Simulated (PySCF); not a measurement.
# Excitation energy of Ac⁺ by level of theory

Ac⁺ [Rn] 7s2 (1S) → Ac⁺ [Rn] 5f1 7s1 (3F), as a difference of total energies. Computed with PySCF 2.14 in cc-pVDZ-X2C, with the spin-free X2C one-electron Hamiltonian (Gaussian nucleus). The calculations carry no spin-orbit coupling.

```tsv
method	excitation energy (eV)
UHF	4.856
B3LYP	3.800
CAM-B3LYP	3.950
B97-3	3.967
```

The basis was made for the ground configuration and has no added diffuse functions, so the excitation energy can come out too high.
